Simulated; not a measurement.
Q: Coherent X-ray form factor from a spherical all-electron density. Method: scalar-relativistic Kohn-Sham, PBE, spin-unpolarised, spherical densities, point nucleus; computed with a radial shooting solver on a logarithmic mesh with Libxc functionals.

sin(theta)/lambda (1/angstrom)  f0 (electrons)
0.05                                    93.338
0.1                                     91.427
0.15                                    88.472
0.2                                     84.765
0.25                                    80.622
0.3                                     76.333
0.4                                     68.140
0.5                                     61.110
0.6                                     55.311
0.8                                     46.368
1                                       39.670
1.25                                    33.293
1.5                                     28.260
2                                       20.627

The species is in the configuration that NIST lists as its ground one. Which atom or ion scatters so?

A: The mendelevium ion Md7+, [Rn] 5f8. Extrapolating in s^2 from the first two rows gives f0(0) = 94.0, near the electron count 94; among species with that count, the fall with angle is slower the higher Z, and the table is that of Z = 101; from so few rows the species is fixed only to a neighbour or two.

The calculation behind this took 0.2 s on one thread (processor not recorded).
